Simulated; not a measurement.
Species: Fm+. Configuration: [Hg] 5f14 6p4 7s1 (not the ground configuration).

Method: Dirac Kohn-Sham, revPBE, spin-unpolarised, spherical densities, finite nucleus; open shells fill j = l - 1/2 first; Fermi nuclear charge, rms radius 5.89 fm (estimated from 0.836 A^(1/3) + 0.57 fm); computed with a radial shooting solver on a logarithmic mesh with Libxc functionals.

Energy parts (eV):
part                       energy
total                  -949139.65
kinetic                1221523.98
electron-nucleus      -2505056.62
Hartree                 349676.75
exchange-correlation    -15283.76

Orbitals (lengths in bohr, moments of r in powers of bohr):
\begin{tabular}{lrrrr}
orbital & occ. & eigenvalue (eV) & <r^4> & small-component weight \\ \hline
1s1/2 & 2 & -142143.4 & 1.242e-07 & 1.55e-01 \\
2s1/2 & 2 & -27429.13 & 0.00001608 & 3.72e-02 \\
2p1/2 & 2 & -26568.10 & 8.904e-06 & 3.75e-02 \\
2p3/2 & 4 & -20721.95 & 0.00001968 & 3.05e-02 \\
3s1/2 & 2 & -7102.931 & 0.0005711 & 1.29e-02 \\
3p1/2 & 2 & -6699.637 & 0.0004748 & 1.29e-02 \\
3p3/2 & 4 & -5323.430 & 0.0008436 & 1.09e-02 \\
3d3/2 & 4 & -4688.034 & 0.0005220 & 1.07e-02 \\
3d5/2 & 6 & -4423.560 & 0.0006113 & 1.03e-02 \\
4s1/2 & 2 & -1894.102 & 0.01112 & 4.85e-03 \\
4p1/2 & 2 & -1705.642 & 0.01105 & 4.75e-03 \\
4p3/2 & 4 & -1332.114 & 0.01837 & 3.96e-03 \\
4d3/2 & 4 & -1034.364 & 0.01836 & 3.74e-03 \\
4d5/2 & 6 & -968.0322 & 0.02098 & 3.55e-03 \\
4f5/2 & 6 & -575.6181 & 0.01954 & 3.21e-03 \\
4f7/2 & 8 & -557.1982 & 0.02081 & 3.13e-03 \\
5s1/2 & 2 & -435.4102 & 0.1821 & 1.68e-03 \\
5p1/2 & 2 & -357.4532 & 0.2102 & 1.58e-03 \\
5p3/2 & 4 & -261.0759 & 0.3561 & 1.27e-03 \\
5d3/2 & 4 & -147.0884 & 0.5557 & 1.05e-03 \\
5d5/2 & 6 & -132.9210 & 0.6503 & 9.82e-04 \\
5f5/2 & 6 & -10.0920 & 7.360 & 4.91e-04 \\
5f7/2 & 8 & -8.2731 & 10.18 & 4.57e-04 \\
6s1/2 & 2 & -64.4582 & 4.721 & 3.92e-04 \\
6p1/2 & 2 & -41.7516 & 7.862 & 3.09e-04 \\
6p3/2 & 2 & -27.7148 & 17.15 & 2.08e-04 \\
7s1/2 & 1 & -9.4980 & 299.0 & 4.64e-05 \\
\end{tabular}

The highest occupied level is 5f7/2 at -8.273 eV. Summed over all electrons, <r^2> = 67.76 bohr^2, which gives a Langevin (diamagnetic) susceptibility term of -53.7 x 10^-6 cm^3/mol. The density falls to 0.001 e/bohr^3 at r = 4.44 bohr. The electron density at the nucleus is 1.218e+07 e/bohr^3.

Run time: the run behind this needed 0.29 s of wall time on one thread of Arm Neoverse N1. The host was shared with other jobs.
